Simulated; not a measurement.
Question: Species: Bk37+. Configuration: [Kr] 4d10 4f14. All-electron calculation, Dirac Kohn-Sham, Slater X-alpha with alpha = 1.018, spin-unpolarised, spherical densities, finite nucleus; Fermi nuclear charge, rms radius 5.82 fm (estimated from 0.836 A^(1/3) + 0.57 fm). Program: a radial shooting solver on a logarithmic mesh with Libxc functionals.

Spin-orbit splittings of the eigenvalues, e(l+1/2) - e(l-1/2), with zeta = 2 splitting/(2l+1) and mean radii in bohr:

shell  occ.  splitting (eV)  zeta (eV)  <r> j=l-1/2  <r> j=l+1/2
2p        6               ?          ?      0.04158      0.05250
3p        6            1189      792.9       0.1261       0.1456
3d       10           235.6      94.25       0.1249       0.1306
4p        6           330.6      220.4       0.2849       0.3199
4d       10           61.54      24.62       0.3118       0.3216
4f       14           17.62      5.033       0.3002       0.3046

Estimate the 2p splitting.

Answer: 5052 eV (zeta = 3368 eV).

The calculation behind this took 0.15 s of wall time on one thread (processor not recorded).
